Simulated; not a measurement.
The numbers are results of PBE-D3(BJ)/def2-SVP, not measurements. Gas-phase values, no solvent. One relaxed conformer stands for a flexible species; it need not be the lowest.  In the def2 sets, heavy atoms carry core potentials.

Reference species: [(n-C4H9Sn)12O14(OH)6]2+ (charge +2, multiplicity 1).

| Quantity | Result |
|---|---|
| HOMO–LUMO gap | 3.17 eV |
| vertical electron affinity (Delta-SCF) | 5.76 eV |

Changed species: [(CF3CH2Sn)12O14(OH)6]2+ (R = CF3CH2; the reference has R = n-C4H9).

**Question.** Predict the effect on the HOMO–LUMO gap and vertical electron affinity (Delta-SCF).

**Answer.** the HOMO–LUMO gap rises by 0.29 eV, to 3.46 eV; the vertical electron affinity (Delta-SCF) rises by 1.16 eV, to 6.92 eV.
